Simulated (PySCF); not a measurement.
# Substituent effects on chemical shifts

Parent skeleton `[CH3:1][NH:2][SiH2:3][PH2:4]`; one hydrogen on atom 2 is replaced by X. Hydrogens on one atom are averaged.

Rapidly exchanging positions averaged, non-relativistic, gas phase, one computed conformer. Shielding tensors at PBE0/pcSseg-1 (GIAO); structure optimised with GFN2-xTB; PySCF.

Shifts are taken against calculated references (same method and geometry level): $^{13}$C (σref 186.93) and $^{29}$Si (σref 349.16) and $^{1}$H (σref 31.72) against TMS; $^{15}$N (σref 267.73) against NH3; $^{31}$P (σref 318.38) vs H3PO4.

Task: Order these by the shift of N2, most shielded first.
A. X = C2H5
B. X = iPr
C. X = cPr
D. X = Ph
E. X = nPr
F. X = cBu

Result: C (14.4 ppm), A (23.9 ppm), E (25.5 ppm), B (29.5 ppm), F (33.1 ppm), D (55.9 ppm).

Task: Order these by the shift of H(Si3), most shielded first.
A. X = tBu
B. X = vinyl
C. X = allyl

Result: C (5.17 ppm), B (5.30 ppm), A (5.48 ppm).

Task: Order these by the shift of H(P4), most shielded first.
A. X = Ph
B. X = nPr
C. X = vinyl

Result: B (0.94 ppm), C (1.07 ppm), A (1.21 ppm).

Experimental scales use liquid or dissolved standards, which lie at an offset from isolated NH3 (liquid NH3: subtract about 20 ppm) and H3PO4.

Run times: 9 timed runs behind this (PBE0/pcSseg-1 NMR shielding; inputs of 16 to 24 atoms) took 21 to 64 s of wall time each (median 54 s), on one thread of Arm Neoverse N1 or Arm Neoverse V2. The hosts were shared, so the times are rough.
